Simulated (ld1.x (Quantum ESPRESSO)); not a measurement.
# niobium: ultrasoft pseudisation with PBE, scalar-relativistic reference atom.

```
Element                 : niobium
Generator               : ld1.x (Quantum ESPRESSO) 7.5
Type                    : ultrasoft
Functional              : PBE
Relativity              : scalar-relativistic
Frozen core             : [Ar] 3d10
Valence charge          : 13
Reference configuration : 4s2 4p6 4d2 5s0 5p0 (charge +3)
Partial waves           : 4s (bound): rcut 1.60, rcutus 1.75 bohr; 5s (bound, empty): rcut 1.60, rcutus 1.75 bohr; 4p (bound): rcut 1.70, rcutus 1.80 bohr; 5p (bound, empty): rcut 1.70, rcutus 1.80 bohr; 4d (bound): rcut 1.40, rcutus 1.90 bohr; 4d channel at 2 Ry: rcut 1.40, rcutus 1.90 bohr
Local potential         : all-electron potential smoothed inside 1.30 bohr (lloc = -1)
Core correction         : none
Augmentation charge     : PSQ, radius 1.50 bohr
```

Is a potential produced?

No. ld1.x (Quantum ESPRESSO) 7.5 stopped with "chargeps: negative rho": the spherical valence density built from the smooth waves and the augmentation charge turned negative at some radius.

The run behind this lasted 0.11 s of wall time on one thread (processor not recorded).
